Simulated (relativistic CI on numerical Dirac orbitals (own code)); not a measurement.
Radial Dirac CI calculation of Co19+.

Command:

```sh
python run_levels.py task.json out
```

Input:

```
atom Co  Z=27  charge=19  electrons=8
nucleus A=59  rms_radius_fm=3.7875
hamiltonian dirac-coulomb  breit=on  qed=on  c_scale=1
orbitals kli  potential=per-configuration
slater_scale 0.6
correlation none
mixing on
grid step=0.0125 r_max=5.5
scf mixing=0.4 start=bare max_iterations=150 tolerance=2e-08 node_fill=0.2
configurations
  [He] 2s2 2p4
  [He] 2s 2p5
  [He] 2p6
end
```

Output:

```
SCF 1: [He] 2s2 2p4
 iter      energy (Ha)   residual   last orbital (Ha)
    1     -1132.264954   3.34e+00    -91.34717
    2     -1137.542287   2.03e+00    -77.53820
    3     -1140.257269   1.24e-01    -58.45394
    4     -1140.290683   2.75e-02    -59.27064
    5     -1140.290520   3.43e-04    -59.08021
    6     -1140.290506   2.74e-05    -59.07853
    7     -1140.290505   3.17e-07    -59.07852
    8     -1140.290505   2.00e-07    -59.07852
    9     -1140.290505   4.45e-09    -59.07852
SCF 2: [He] 2s 2p5
 iter      energy (Ha)   residual   last orbital (Ha)
    1     -1126.989108   3.41e+00    -91.34717
    2     -1132.748979   2.06e+00    -77.26880
    3     -1135.711543   1.13e-01    -58.09586
    4     -1135.742170   3.03e-02    -58.76272
    5     -1135.742383   4.81e-04    -58.56817
    6     -1135.742368   6.42e-05    -58.56553
    7     -1135.742366   2.16e-07    -58.56509
    8     -1135.742366   2.97e-08    -58.56509
    9     -1135.742366   4.84e-09    -58.56509
SCF 3: [He] 2p6
 iter      energy (Ha)   residual   last orbital (Ha)
    1     -1120.898949   3.48e+00    -91.34717
    2     -1127.221726   2.10e+00    -77.00182
    3     -1130.449069   1.33e-01    -57.47754
    4     -1130.488250   5.76e-02    -58.40381
    5     -1130.492150   1.86e-04    -58.06533
    6     -1130.492148   9.77e-05    -58.06458
    7     -1130.492145   8.37e-07    -58.06384
    8     -1130.492145   4.06e-07    -58.06384
    9     -1130.492145   3.34e-09    -58.06385
orbital energies (Ha): 1s -313.5113  2s -63.2916  2p1/2 -59.6901  2p3/2 -59.0785
configuration averages (Ha): Dirac-Coulomb, Breit, QED
  2s2 2p4                      -1140.290505    0.428309    0.354041
  2s 2p5                       -1135.742366    0.435381    0.336374
  2p6                          -1130.492145    0.445570    0.318907
levels: no., configuration, term, J, E (cm-1), weight
   1 2s2 2p4                3P   2                0.0  0.83
   2 2s2 2p4                3P   0            63697.5  0.63
   3 2s2 2p4                3P   1           112978.1  1.00
   4 2s2 2p4                1D   2           159584.0  0.83
   5 2s2 2p4                1S   0           310116.0  0.62
   6 2s 2p5                 3P*  2          1006275.8  1.00
   7 2s 2p5                 3P*  1          1070462.3  0.90
   8 2s 2p5                 3P*  0          1133413.1  1.00
   9 2s 2p5                 1P*  1          1264785.4  0.90
  10 2p6                    1S   0          2262728.6  0.99
lowest total energy -1139.971438 Ha
end: converged
```

Against the reference input this run has: Slater scale 0.6, start potential bare, node fill of the KLI weights 0.2. The reference run ends at -1140.042432 Ha with Breit and QED terms.
